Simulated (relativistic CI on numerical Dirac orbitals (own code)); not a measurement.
Electric-dipole transitions in Fr LXIII

Calculated at this level of theory: Dirac-Coulomb-Breit CI, orbitals from a KLI potential per configuration, a model potential for QED, unscaled Slater integrals (own radial code, finite nucleus).

CI space (outside the closed core [Ne]): 3s2.3p6.3d7, 3s2.3p5.3d8, 3s2.3p4.3d9, 3s.3p6.3d8, 3p6.3d9, 3s.3p5.3d9, 3s2.3p6.3d6.4s, 3s2.3p6.3d6.4p, 3s2.3p4.3d8.4s, 3s2.3p6.3d6.4d, 3s2.3p4.3d8.4p, 3s2.3p5.3d7.4s, 3s2.3p6.3d6.4f, 3s2.3p5.3d7.4p, 3s2.3p6.3d5.4s2, 3s.3p6.3d7.4s. Levels of other configurations are missing.

```csv
λ vac (Å),Lower,Upper,A (s⁻¹),gf,Branching (%)
4.3692,3s2.3p6.3d7 2D_5/2 [3],3s2.3p6.3d6.4p 2F°_7/2 [188],1.51e+13,3.47e-01,93.4
4.3756,3s2.3p6.3d7 4F_9/2 [1],3s2.3p6.3d6.4p 2H°_11/2 [166],2.06e+13,7.10e-01,99.5
4.3783,3s2.3p6.3d7 4F_9/2 [1],3s2.3p6.3d6.4p 4F°_9/2 [165],1.69e+13,4.86e-01,99.4
4.3900,3s2.3p6.3d7 4F_9/2 [1],3s2.3p6.3d6.4p 4D°_7/2 [160],1.47e+13,3.40e-01,91.4
10.391,3s2.3p5.3d8 2G°_7/2 [45],3s2.3p4.3d9 2D_5/2 [105],1.94e+13,1.88e+00,63.4
10.410,3s2.3p6.3d7 4F_5/2 [13],3s2.3p5.3d8 2D°_5/2 [70],7.61e+12,7.41e-01,33.1
10.441,3s2.3p6.3d7 2H_9/2 [15],3s2.3p5.3d8 2F°_7/2 [71],1.36e+13,1.78e+00,57.7
10.508,3s2.3p5.3d8 2G°_9/2 [40],3s2.3p4.3d9 2F_7/2 [97],1.59e+13,2.10e+00,53.9
10.532,3s2.3p6.3d7 2G_7/2 [17],3s2.3p5.3d8 2D°_5/2 [70],1.21e+13,1.20e+00,52.5
10.540,3s2.3p6.3d7 4F_9/2 [5],3s2.3p5.3d8 2G°_9/2 [56],5.70e+12,9.49e-01,26.2
10.563,3s2.3p6.3d7 4P_3/2 [6],3s2.3p5.3d8 2P°_3/2 [57],6.59e+12,4.41e-01,33.3
10.581,3s2.3p6.3d7 4F_7/2 [4],3s2.3p5.3d8 4D°_7/2 [55],5.41e+12,7.27e-01,28.0
10.591,3s2.3p6.3d7 2D_3/2 [19],3s2.3p5.3d8 2D°_3/2 [77],1.89e+13,1.27e+00,99.5
10.607,3s2.3p5.3d8 2H°_11/2 [35],3s2.3p4.3d9 2G_9/2 [92],1.83e+13,3.08e+00,68.9
10.633,3s2.3p6.3d7 2H_11/2 [9],3s2.3p5.3d8 2G°_9/2 [56],1.43e+13,2.42e+00,65.5
10.640,3s2.3p6.3d7 2F_7/2 [10],3s2.3p5.3d8 2F°_5/2 [58],1.15e+13,1.17e+00,54.3
10.650,3s2.3p6.3d7 4F_9/2 [5],3s2.3p5.3d8 4D°_7/2 [55],5.66e+12,7.71e-01,29.3
10.726,3s2.3p6.3d7 4P_5/2 [7],3s2.3p5.3d8 4D°_7/2 [55],6.37e+12,8.79e-01,32.9
10.756,3s2.3p6.3d7 2H_9/2 [15],3s2.3p5.3d8 2H°_9/2 [69],7.65e+12,1.33e+00,82.8
10.759,3s2.3p6.3d7 2D_5/2 [18],3s2.3p5.3d8 2F°_7/2 [71],6.28e+12,8.71e-01,26.6
11.845,3s2.3p4.3d9 4F_9/2 [50],3s.3p5.3d9 2F°_7/2 [111],1.35e+13,2.27e+00,57.7
11.937,3s2.3p5.3d8 2F°_7/2 [22],3s.3p6.3d8 4P_5/2 [75],9.10e+12,1.17e+00,47.8
11.949,3s2.3p5.3d8 4G°_11/2 [20],3s.3p6.3d8 4F_9/2 [74],1.20e+13,2.58e+00,63.0
11.998,3s2.3p5.3d8 4G°_9/2 [29],3s.3p6.3d8 4F_7/2 [81],1.02e+13,1.76e+00,59.4
12.090,3s2.3p5.3d8 2H°_11/2 [35],3s.3p6.3d8 2G_9/2 [84],7.74e+12,1.70e+00,49.2
12.228,3s2.3p5.3d8 4F°_9/2 [23],3s.3p6.3d8 4F_9/2 [74],5.10e+12,1.14e+00,26.7
19.727,3s2.3p6.3d7 4F_9/2 [1],3s2.3p5.3d8 4D°_7/2 [25],4.01e+12,1.87e+00,89.8
19.745,3s2.3p5.3d8 2G°_9/2 [56],3s2.3p4.3d9 2F_7/2 [97],4.68e+12,2.19e+00,15.9
19.892,3s2.3p6.3d7 4F_7/2 [4],3s2.3p5.3d8 4D°_5/2 [37],2.10e+12,7.47e-01,62.1
19.964,3s2.3p6.3d7 4F_9/2 [5],3s2.3p5.3d8 2G°_7/2 [38],3.30e+12,1.58e+00,81.5
20.096,3s2.3p6.3d7 2D_5/2 [3],3s2.3p5.3d8 2P°_3/2 [28],2.91e+12,7.05e-01,71.0
20.172,3s2.3p6.3d7 4P_5/2 [7],3s2.3p5.3d8 4S°_3/2 [39],3.27e+12,7.98e-01,86.1
20.190,3s2.3p6.3d7 2H_11/2 [9],3s2.3p5.3d8 2G°_9/2 [40],3.08e+12,1.88e+00,82.4
20.216,3s2.3p5.3d8 4D°_7/2 [25],3s2.3p4.3d9 2D_5/2 [54],4.79e+12,1.76e+00,64.6
20.466,3s2.3p6.3d7 2D_5/2 [3],3s2.3p5.3d8 2D°_5/2 [27],2.03e+12,7.64e-01,83.5
20.669,3s2.3p6.3d7 2H_9/2 [15],3s2.3p5.3d8 2G°_7/2 [45],2.11e+12,1.08e+00,82.2
20.792,3s2.3p5.3d8 4F°_9/2 [23],3s2.3p4.3d9 4F_9/2 [50],2.02e+12,1.31e+00,52.4
20.802,3s2.3p6.3d7 4F_9/2 [1],3s2.3p5.3d8 4F°_9/2 [23],2.00e+12,1.29e+00,96.3
20.831,3s2.3p6.3d7 2P_3/2 [2],3s2.3p5.3d8 2P°_1/2 [24],2.49e+12,3.24e-01,97.2
21.021,3s2.3p6.3d7 2H_11/2 [9],3s2.3p5.3d8 2H°_11/2 [35],8.43e+11,6.70e-01,92.4
21.042,3s2.3p6.3d7 4F_7/2 [4],3s2.3p5.3d8 4F°_7/2 [30],8.91e+11,4.73e-01,82.4
21.045,3s2.3p5.3d8 2G°_9/2 [40],3s2.3p4.3d9 2F_7/2 [61],2.99e+12,1.59e+00,57.6
21.193,3s2.3p6.3d7 2F_7/2 [10],3s2.3p5.3d8 2G°_7/2 [36],1.41e+12,7.58e-01,73.6
21.575,3s2.3p6.3d7 4F_9/2 [5],3s2.3p5.3d8 4G°_9/2 [29],5.75e+11,4.01e-01,75.8
21.719,3s2.3p6.3d7 2P_3/2 [2],3s2.3p5.3d8 2D°_5/2 [21],7.17e+11,3.04e-01,91.4
```

Terms are leading LS components. Brackets give the number of a level in order of energy, since labels repeat. The list gives strong lines, with weight on those to low levels, without lines whose two gauges differ by over a factor of 2.5, among the lowest 200 of 2750 levels, so that lines to higher ones, which can be the strongest, are missing. Levels whose partners in the same complex of configurations lie outside the list can be far off, and so can their lines. Rates are taken at the computed energies, electric ones in the length gauge.

At this charge energies of transitions that change n are usually good to better than 1 %, and those within a shell (Δn = 0) to a few per cent.

LS names give the leading component of a level, which can be under half, so a name can repeat, a term be missing and a line seem to break the LS rules.

The run behind this took 1.4 s on one thread (processor not recorded).
